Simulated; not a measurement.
A set of 12 reactions (ligand exchange), with CCSD(T)/CBS values in kJ/mol:

```json
{"reaction": "`[SiH3][O][GaH][SH]` + `CC(O)O` → `CC(O)O[SiH3]` + `[OH][GaH][SH]`", "ΔE": "26.2"}
{"reaction": "`OB([SiH3])C(F)Cl` + `BCO` → `BCO[SiH3]` + `OBC(F)Cl`", "ΔE": "-116.0"}
{"reaction": "`[CH3][AlH][SiH2][SnH3]` + `[SiH3]S` → `[CH3][AlH][SiH2]S[SiH3]` + `[SnH4]`", "ΔE": "-38.6"}
{"reaction": "`[BH2][Ga]([BH2])[F]` + `CC(O)F` → `BOC(C)F` + `[BH2][GaH][F]`", "ΔE": "-149.7"}
{"reaction": "`[NH2][Zn][NH2]` + `OCF` → `[NH2][Zn][O]CF` + NH₃", "ΔE": "-40.1"}
{"reaction": "`[NH2][AlH][NH2]` + `BS` → `B[S][AlH][NH2]` + NH₃", "ΔE": "-15.4"}
{"reaction": "`[Li][SH]` + HI → `[Li][I]` + H₂S", "ΔE": "-99.2"}
{"reaction": "`C[S][Hf]([F])([F])[F]` + HI → `[F][Hf]([F])([F])[I]` + CH₃SH", "ΔE": "-61.1"}
{"reaction": "`C#[C][AlH][OH]` + `C[SeH]` → `C[Se][AlH][OH]` + `C#C`", "ΔE": "-54.1"}
{"reaction": "`CB(S)S` + H₂S → `SB(S)S` + CH₄", "ΔE": "-56.0"}
{"reaction": "`C=C[SiH2]B(O)Cl` + CH₃OH → `COB(O)Cl` + `C=C[SiH3]`", "ΔE": "-149.4"}
{"reaction": "`N#[C][SnH2][Cl]` + H–F → `N#[C][SnH2][F]` + HCl", "ΔE": "39.3"}
```

Computed with an electronic-structure code on PBE0-D4/def2-TZVP structures; ΔE is electronic, products minus reactants. CBS: MP2 limit from def2 TZ/QZ plus the TZ coupled-cluster correction, frozen cores. This one scheme is used for every species. Functionals use def2-TZVPP. B3LYP here is the variant with VWN-RPA as its local correlation; programs differ in this. def2 core potentials past Kr. For Ga, Hf, I, Li, Se, Sn outer-core shells are correlated without core-valence functions, which leaves a few kJ/mol of doubt a bond. Scalar relativity is left out up to krypton. Each species was taken in one conformer, which may not be the lowest. Close contacts that the SMILES don't draw, and that count in the energies: O···B 1.68 Å in `BCO`; H···Al 1.98 Å in `[CH3][AlH][SiH2]S[SiH3]`; H···Hf 2.70 Å in `C[S][Hf]([F])([F])[F]`.

Problem. Give the mean, mean absolute and largest difference (level minus CCSD(T)/CBS, kJ/mol) for: PBE-D4, r2SCAN-D4, PBE0-D4, B3LYP-D4, ωB97M-V, PBE, r2SCAN, PBE0, HF/def2-TZVPP, MP2/def2-TZVPP, HF/def2-QZVPP, MP2/def2-QZVPP, HF/CBS(def2), MP2/CBS(def2). (An estimate is asked.)

Solution. The calculation gave: 
```tsv
level	mean	mean absolute	largest
PBE-D4	3.6	7.3	29.4
r2SCAN-D4	-1.2	3.6	9.1
PBE0-D4	1.4	3.8	16.8
B3LYP-D4	-0.9	3.2	-6.7
ωB97M-V	-1.4	3.4	-9.6
PBE	4.3	6.7	27.3
r2SCAN	-1.1	3.5	8.5
PBE0	1.9	2.7	14.8
HF/def2-TZVPP	-8.0	15.9	-53.7
MP2/def2-TZVPP	-1.9	3.6	-7.9
HF/def2-QZVPP	-8.5	16.9	-56.7
MP2/def2-QZVPP	-2.4	3.8	-6.5
HF/CBS(def2)	-8.6	17.0	-57.1
MP2/CBS(def2)	-2.5	4.2	-6.4
```

The largest T1 diagnostic in the set is 0.016, for `C[S][Hf]([F])([F])[F]` (customary mark 0.02).

CCSD(T)/CBS is a level of theory with its own doubt, and the functionals carry their triple-zeta basis error, so these figures describe this set and don't rank the functionals.

Wall times of runs on species here (2 to 14 atoms): PBE-D4/def2-TZVPP single point (45 runs), 0.2 to 11 s each on 2 to 4 threads; B3LYP-D4/def2-TZVPP single point (45 runs), 0.25 to 13 s each on 2 to 4 threads; B97M-V/def2-TZVPP single point (37 runs), 0.45 to 19 s each on 2 to 4 threads; CCSD(T)/def2-QZVPP single point (18 runs), 0.75 s to 8.8 min each on 2 to 4 threads, plus one NVIDIA H100 GPU for 5 of the runs; CCSD(T)/def2-TZVPP single point (43 runs), 0.25 s to 14 min each on 2 to 4 threads, plus one NVIDIA H100 GPU for 5 of the runs; PBE0-D4/def2-TZVP vibrational analysis (36 runs), 1.2 s to 3.9 min each on 2 to 4 threads, plus one NVIDIA H100 GPU for 2 of the runs. They ran on various AMD EPYC, Arm Neoverse and Intel Xeon processors (where recorded). Some hosts and some GPUs were shared, so the times are rough. The program was a development build.
